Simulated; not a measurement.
Consider the ligand exchange at the Hf–O bond: `[SiH3][O][Hf]([Cl])([Cl])[Cl]` + `CC[SeH]` → `CC[Se][Hf]([Cl])([Cl])[Cl]` + `O[SiH3]`.

Gas-phase electronic energies from the program, PBE0-D4/def2-TZVP geometries. CCSD(T)/CBS adds triple-zeta CCSD(T) − MP2 to the extrapolated MP2 energy (def2 sets, frozen cores). Elements past krypton have def2 core potentials. For Hf, Se outer-core shells are correlated without core-valence functions, which leaves a few kJ/mol of doubt a bond. Scalar relativity is left out up to krypton. Each species was taken in one conformer, which may not be the lowest. Close contacts that the SMILES don't draw, and that count in the energies: H···Hf 2.67 Å in `CC[Se][Hf]([Cl])([Cl])[Cl]`.

```
                        species  CCSD(T)/CBS(def2) energy (Eh)
`[SiH3][O][Hf]([Cl])([Cl])[Cl]`                    -1793.64045
                      `CC[SeH]`                    -2480.41858
   `CC[Se][Hf]([Cl])([Cl])[Cl]`                    -3907.34506
                      `O[SiH3]`                     -366.69042
```

Task: Work out ΔE.

Result: ΔE = (-3907.34506) + (-366.69042) − (-1793.64045) − (-2480.41858) = 0.02355 Eh = +14.8 kcal/mol.

Largest T1 diagnostic among the species: 0.014.

The D4 term adds −2.6 kcal/mol with B3LYP and −1.4 kcal/mol with PBE0; it sums over pairs of atoms, weighted by their polarisabilities, and B3LYP, whose exchange is more repulsive, gets the larger term. Leaving LDA and LC-ωPBE aside and taking each functional with its dispersion term where it has one, the values, not all of them listed here, spread over 5.8 kcal/mol, from PBE-D4 to CAM-B3LYP-D4. LDA lies −2.6 kcal/mol from PBE without D4.

B3LYP here is the variant with VWN-RPA as its local correlation; programs differ in this.

Wall times of runs on species here (6 to 12 atoms): PBE0-D4/def2-TZVP relaxation (4 runs), 6 s to 2.3 min each on 2 threads, plus one NVIDIA H100 GPU for 2 of the runs; PBE0-D4/def2-TZVP vibrational analysis (4 runs), 22 s to 3.7 min each on 2 threads, plus one NVIDIA H100 GPU for 2 of the runs. The processor was AMD EPYC 7R13 (where recorded). Some hosts and some GPUs were shared, so the times are rough. The program was a development build.
